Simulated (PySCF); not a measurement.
Ranking problems on computed properties.

Each SMILES stands for a single optimised conformer of the isolated species, non-relativistic unless stated. Electronic properties by PySCF.

The conformers computed, where there is a choice (atom-mapped SMILES and torsion angles):
- `[CH2:1]=[CH:2]/[CH:3]=[CH:4]\[c:5]1[cH:6][c:7]([F:8])[cH:9][s:10]1`: C1–C2–C3–C4 180°, C3–C4–C5–C6 180°
- `[NH:1][c:2]1[cH:3][cH:4][cH:5][cH:6][c:7]1[CH2:8][NH2:9]`: C6–C7–C8–N9 -117°, H–N1–C2–C3 -6°, H–N9–C8–C7 52°, H–N9–C8–C7 -66°
- `[O:1]=[CH:2][SiH2:3][CH2:4][SiH2:5][CH2:6][SiH3:7]`: O1–C2–Si3–C4 23°, C2–Si3–C4–Si5 -35°, Si3–C4–Si5–C6 -49°, C4–Si5–C6–Si7 -56°
- `[CH3:1][N:2]([SiH3:3])[SiH2:4][Si@@H:5]([NH2:6])[C:7]#[N:8]`: C1–N2–Si4–Si5 171°, N2–Si4–Si5–N6 -171°, H–N6–Si5–Si4 39°, H–N6–Si5–Si4 -179°
- `[CH3:1][C@H:2]1[CH2:3][P@:4](=[S:5])([C:6]([F:7])([F:8])[F:9])[CH2:10]1`: C3–P4–C6–F7 -160°

The conformers of `CP1CCP(C)(=O)CC1`, `N#CCC1SCCCS1` and `C=C[C@@]1(C)O[SiH2]OC[C@H]1F` aren't listed.

**Question.** Rank by smallest rotational constant, highest first (GFN2-xTB).
A. `O=CCl`
B. `C(N)c1c(cccc1)[NH]` [radical]
C. `O=C[SiH2]C[SiH2]C[SiH3]`
D. `CN([SiH3])[SiH2][Si@@H](N)C#N`
E. `C=C/C=C\c1cc(F)cs1`

**Answer.** A (5.842 GHz), B (1.032 GHz), C (0.817 GHz), D (0.589 GHz), E (0.502 GHz).

**Question.** Rank by HOMO energy, highest first (PBE0/pcSseg-1 at GFN2-xTB geometries).
A. `CP1CCP(C)(=O)CC1`
B. `C(CC1SCCCS1)#N`
C. `C=C[C@@]1(C)O[SiH2]OC[C@H]1F`
D. `C=C/C=C\C1=CC(F)=CS1`
E. `O=CCl`

**Answer.** D (-6.19 eV), B (-6.57 eV), A (-6.70 eV), C (-7.74 eV), E (-8.99 eV).

**Question.** By how much do the two ends of that ranking differ?

**Answer.** By 2.80 eV, between `C=C/C=C\c1cc(F)cs1` and `O=CCl`.

**Question.** Rank by HOMO–LUMO gap, highest first (PBE0/pcSseg-1 at GFN2-xTB geometries).
A. `CN([SiH3])[SiH2][Si@@H](N)C#N`
B. `C([SiH2]C[SiH2]C=O)[SiH3]`
C. `N#CCC1SCCCS1`
D. `C=C[C@@]1(C)O[SiH2]OC[C@H]1F`
E. `C[C@H]1C[P@](=S)(C(F)(F)F)C1`
F. `CP1CCP(C)(=O)CC1`
G. `s1c(cc(F)c1)/C=C\C=C`

**Answer.** D (7.79 eV), F (7.49 eV), E (7.26 eV), C (6.38 eV), A (5.90 eV), B (5.48 eV), G (4.31 eV).

**Question.** Rank by dipole moment, lowest first (PBE0/pcSseg-1 at GFN2-xTB geometries).
A. `CN([SiH3])[SiH2][Si@@H](N)C#N`
B. `O=C[SiH2]C[SiH2]C[SiH3]`
C. `C=C/C=C\c1cc(F)cs1`
D. `C[C@H]1C[P@](=S)(C(F)(F)F)C1`

**Answer.** C (1.42 D), B (1.95 D), A (3.51 D), D (4.61 D).

Timing: 9 timed runs behind this (inputs of 4 to 23 atoms) needed 3 s to 4.2 min of wall time each (median 53 s), on one thread of various Arm Neoverse and Intel Xeon processors (where recorded). Some hosts were shared with other jobs.
